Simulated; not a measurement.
Reactions of AlH$_{5}$O$_{2}$Si (`O[SiH2][O][AlH2]`).

Computed with an electronic-structure code on PBE0-D4/def2-TZVP structures; ΔE is electronic, products minus reactants. CBS: MP2 limit from def2 TZ/QZ plus the TZ coupled-cluster correction, frozen cores. This one scheme is used for every species. DFT in def2-TZVPP. For Ge outer-core shells are correlated without core-valence functions, which leaves a few kJ/mol of doubt a bond. Scalar relativity is left out up to krypton. Each species was taken in one conformer, which may not be the lowest. Close contacts that the SMILES don't draw, and that count in the energies: Al···F 2.00 Å in `FC[S][AlH2]`.

```
                                                                     reaction  ωB97X-V (eV)  ωB97M-V (eV)  r2SCAN-D4 (eV)  PBE0-D4 (eV)  CCSD(T)/CBS(def2) (eV)
                      `O[SiH2][O][AlH2]` + `FCS` → `FC[S][AlH2]` + `O[SiH2]O`          0.42          0.39            0.39          0.38                    0.40
`O[SiH2][O][AlH2]` + `[CH3][AlH][OH]` → `[CH3][AlH][O][SiH2]O` + `[OH][AlH2]`         -0.01         -0.01           -0.01         -0.01                   -0.01
        `O[SiH2][O][AlH2]` + `C=C[SiH2]S` → `C=C[SiH2][S][AlH2]` + `O[SiH2]O`          0.38          0.36            0.34          0.26                    0.36
      `O[SiH2][O][AlH2]` + `[NH2][AlH2]` → `O[SiH2][NH][AlH2]` + `[OH][AlH2]`          0.64          0.63            0.64          0.60                    0.63
                  `O[SiH2][O][AlH2]` + `CCNC` → `CC[N](C)[AlH2]` + `O[SiH2]O`          0.74          0.72            0.71          0.68                    0.72
         `O[SiH2][O][AlH2]` + `[NH2][AlH2]` → `[AlH2][NH][AlH2]` + `O[SiH2]O`          0.67          0.65            0.66          0.62                    0.66
             `O[SiH2][O][AlH2]` + `[SiH3]S` → `O[SiH2]S[SiH3]` + `[OH][AlH2]`          0.59          0.58            0.55          0.48                    0.59
        `O[SiH2][O][AlH2]` + `B[SiH2]BO` → `B[SiH2][B](O)[AlH2]` + `O[SiH2]O`          2.18          2.14            1.95          1.87                    2.15
                `O[SiH2][O][AlH2]` + `CC(N)F` → `NC(F)[SiH2]O` + `C[O][AlH2]`          2.39          2.42            2.42          2.35                    2.49
        `O[SiH2][O][AlH2]` + `[SH][GeH3]` → `O[SiH2][S][GeH3]` + `[OH][AlH2]`          0.63          0.62            0.59          0.52                    0.61
```

Largest T1 diagnostic: 0.020, for `B[SiH2][B](O)[AlH2]`.

Wall-clock times of runs on species here (5 to 15 atoms): PBE0-D4/def2-TZVPP single point (23 runs), 0.7 to 6 s each; r2SCAN-D4/def2-TZVPP single point (23 runs), 1.3 to 9 s each; wB97X-V/def2-TZVPP single point (23 runs), 2.2 to 15 s each; wB97M-V/def2-TZVPP single point (23 runs), 2.8 to 23 s each; CCSD(T)/def2-TZVPP single point (23 runs), 2.9 s to 8.3 min each; PBE0-D4/def2-TZVP vibrational analysis (18 runs), 22 s to 3.6 min each. They ran on 2 to 4 threads of various AMD EPYC, Arm Neoverse and Intel Xeon processors (where recorded). Some hosts were shared, so the times are rough. The program was a development build.
